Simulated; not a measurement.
Telling isomers of GeH2O2 apart by their spectra

These gas-phase data were calculated for one isomer of GeH2O2 at PBE0-D4/def2-TZVP (harmonic, unscaled wavenumbers; equilibrium rotational constants with average atomic masses):

| Property | Result |
| --- | --- |
| rotational constants | 26.21, 6.855, 5.434 GHz |
| all wavenumbers above 1500 cm⁻¹ | 3853, 2194 |

Candidates:

(1) `[OH][Ge][OH]`, a singlet
(2) `[O]=[GeH][OH]`, a singlet

Problem. Which candidate do the data belong to?

Solution. Candidate (2). The band at 2194 cm⁻¹ lies where the Ge–H stretch is expected; (1) has no mode between 1900 and 2250 cm⁻¹.

The same quantities for all candidates:

```tsv
	rotational constants (GHz)	wavenumbers above 1500 cm⁻¹	E above the lowest, PBE0-D4/def2-TZVP (kcal/mol)
(1)	14.18, 8.245, 5.214	3887, 3833	0.0
(2)	26.21, 6.855, 5.434	3853, 2194	39.6
```

Harmonic stretches to hydrogen usually lie a few per cent above observed fundamentals. Each candidate is one conformer. Programs: an electronic-structure code.

Timing: 4 timed runs behind this (inputs of 5 atoms) needed 23 s to 2.1 min of wall time each, on 2 threads of AMD EPYC (Zen 3). The hosts were shared with other jobs. The program was a development build.
